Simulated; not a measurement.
Program: an electronic-structure code. Geometries: PBE0-D4/def2-TZVP. ΔE: electronic, gas phase. CCSD(T)/CBS is the MP2 limit (def2-TZVPP, def2-QZVPP) plus CCSD(T) − MP2 in def2-TZVPP, frozen cores. This one scheme is used for every species. Functionals use def2-TZVPP. Triplets are unrestricted, without spin–orbit coupling. Close contacts that the SMILES don't draw, and that count in the energies: Cl···B 2.09 Å in `BC(C)(C)Cl`; Cl···B 2.13 Å in `BC(C)Cl`.

Consider the formal loss of a carbene: `BC(C)(C)Cl` → `BC(C)Cl` + `[CH2]` (triplet).

CCSD(T)/CBS gives +4.68 eV.

Question: Another level gave +4.56 eV. Which?
A. SCS-MP2/def2-TZVPP
B. r2SCAN-D4/def2-TZVPP
C. HF/def2-TZVPP
D. CCSD(T)/def2-TZVPP

Answer: D. CCSD(T)/def2-TZVPP 4.56, SCS-MP2/def2-TZVPP 4.69, HF/def2-TZVPP 3.07, r2SCAN-D4 4.45 eV.

Largest T1 diagnostic among the species: 0.011.

In def2-TZVPP, CCSD(T) changes the Hartree–Fock value by +1.50 eV (the triples alone add +0.14 eV) and MP2 changes it by +1.65 eV. The D4 term adds +0.14 eV with B3LYP and +0.08 eV with PBE0; it sums over pairs of atoms, weighted by their polarisabilities, and B3LYP, whose exchange is more repulsive, gets the larger term.

B3LYP here is the variant with VWN-RPA as its local correlation; programs differ in this.

CCSD(T)/CBS has its own doubt, a few kJ/mol and more with outer-core shells, so smaller differences from it don't rank the levels.

Wall-clock times of runs on species here (3 to 13 atoms): PBE0-D4/def2-TZVPP single point (3 runs), 0.5 to 6 s each; CCSD(T)/def2-TZVPP single point (3 runs), 1 s to 3.4 min each. They ran on 2 to 4 threads of various AMD EPYC and Arm Neoverse processors. The hosts were shared with other jobs. The program was a development build.
